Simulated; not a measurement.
Species: Sg9+. Configuration: [Rn] 5f11. All-electron calculation, scalar-relativistic Kohn-Sham, MS2 meta-GGA, spin-polarised, spherical densities, finite nucleus; open shells are filled with parallel spins first (spin-orbit coupling, left out, can overturn this in heavy ions); meta-GGA in the generalised Kohn-Sham scheme; Fermi nuclear charge, rms radius 5.97 fm (estimated from 0.836 A^(1/3) + 0.57 fm). Program: a radial shooting solver on a logarithmic mesh with Libxc functionals.

Local quantities along the radius. ELF = 1/(1 + alpha^2) is the electron localisation function; alpha = (tau - tau_W)/tau_unif compares the Pauli kinetic energy density with that of the uniform gas (summed over spins). tau is taken from the large components.

```
   r/bohr * ELF (the largest magnitude, 1, reaches the edge; | marks zero)
0.0007354 |                                                      *
0.0008493 |                                                      *
0.0009808 |                                                      *
 0.001142 |                                                      *
 0.001319 |                                                      *
 0.001523 |                                                      *
 0.001773 |                                                      *
 0.002048 |                                                      *
 0.002365 |                                                      *
 0.002731 |                                                      *
 0.003179 |                                                      *
 0.003672 |                                                      *
  0.00424 |                                                     *
 0.004936 |                                                     *
 0.005701 |                                                    *
 0.006584 |                                                  *
 0.007604 |                                               *
 0.008852 |                                        *
  0.01022 |                                *
  0.01181 |                        *
  0.01374 |                  *
  0.01587 |                  *
  0.01833 |                     *
  0.02117 |                           *
  0.02465 |                                  *
  0.02846 |                                       *
  0.03287 |                                        *
  0.03827 |                                      *
   0.0442 |                                *
  0.05104 |                       *
  0.05895 |                  *
  0.06862 |                     *
  0.07925 |                            *
  0.09153 |                                   *
   0.1066 |                                     *
   0.1231 |                                *
   0.1421 |                      *
   0.1641 |                 *
   0.1911 |                        *
   0.2207 |                                  *
   0.2548 |                                      *
   0.2967 |                                  *
   0.3426 |                       *
   0.3957 |               *
    0.457 |                    *
    0.532 |                                *
   0.6144 |                                  *
   0.7096 |                              *
    0.826 |                          *
    0.954 |                         *
    1.102 |                            *
    1.272 |                              *
    1.481 |                             *
    1.711 |                      *
    1.976 |           *
      2.3 |  *
    2.656 |*
    3.068 *
    3.543 *
```

On this mesh the ELF has minima near r = 0.016, 0.059, 0.16, 0.40, 0.95 bohr, which separate the shells, and maxima near 0.033 (0.75), 0.11 (0.70), 0.25 (0.71), 0.61 (0.64), 1.3 (0.57).

Run time: the run behind this took 0.4 s (wall time) on one thread of Arm Neoverse N1. The host was shared with other jobs.
